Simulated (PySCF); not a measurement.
CH4BBrO.
Bonds: C1–O2, O2–B3, B3–Br4. Hydrogens: H5, H6, H7 on C1; H8 on B3.

The calculation used EOM-IP-CCSD/aug-cc-pVDZ in PySCF, restricted Hartree–Fock reference, frozen core, non-relativistic, gas phase, PBE0-D3(BJ)/def2-SVP geometry.

Hartree–Fock orbital energies give these Koopmans values (eV): HOMO 11.28, HOMO-1 11.58, HOMO-2 12.70, HOMO-3 13.62, HOMO-4 14.58, HOMO-5 16.44, HOMO-6 17.83, HOMO-7 18.20.

Problem. What vertical ionisation energies does EOM-IP-CCSD give?

Solution. 
```
leading hole (HF orbital)  Koopmans (eV)  EOM-IP-CCSD (eV)  change (eV)  one-hole share
                     HOMO          11.28             10.71        -0.57            0.96
                   HOMO-1          11.58             10.93        -0.65            0.96
                   HOMO-2          12.70             11.60        -1.10            0.95
                   HOMO-3          13.62             12.47        -1.15            0.95
                   HOMO-4          14.58             13.50        -1.08            0.95
                   HOMO-5          16.44             15.27        -1.17            0.94
                   HOMO-6          17.83             16.30        -1.53            0.94
                   HOMO-7          18.20             16.51        -1.69            0.94
```

Problem. Does the order of the lines follow the orbital energies?

Solution. Yes, no two lines change places. The corrections run from -1.69 to -0.57 eV, with a mean of -1.12 eV over the 8 lines; no line lies above its Koopmans value.

Problem. At what kinetic energies would He I light (21.22 eV) eject these electrons?

Solution. 10.51 eV (HOMO), 10.29 eV (HOMO-1), 9.62 eV (HOMO-2), 8.75 eV (HOMO-3), 7.72 eV (HOMO-4), 5.95 eV (HOMO-5), 4.92 eV (HOMO-6), 4.71 eV (HOMO-7).

Problem. What total energy has the lowest final state, and which wavelength reaches it?

Solution. E(CCSD) + ionisation energy = -2712.82963 + 0.39361 = -2712.43602 Eh, at the geometry of the initial state. The threshold wavelength is 1239.84 eV nm/10.71 eV = 115.8 nm.

One root was sought for each valence orbital with −ε under 21 eV, eight at most, so deeper holes and satellites are missing; no vibrational structure.

Conformer computed: `[CH3:1][O:2][BH:3][Br:4]`: C1–O2–B3–Br4 0°.

One conformer stands for the species.

Timing: the PySCF run behind this (8 atoms in its input) took 3.9 min of wall time on one thread (processor not recorded).
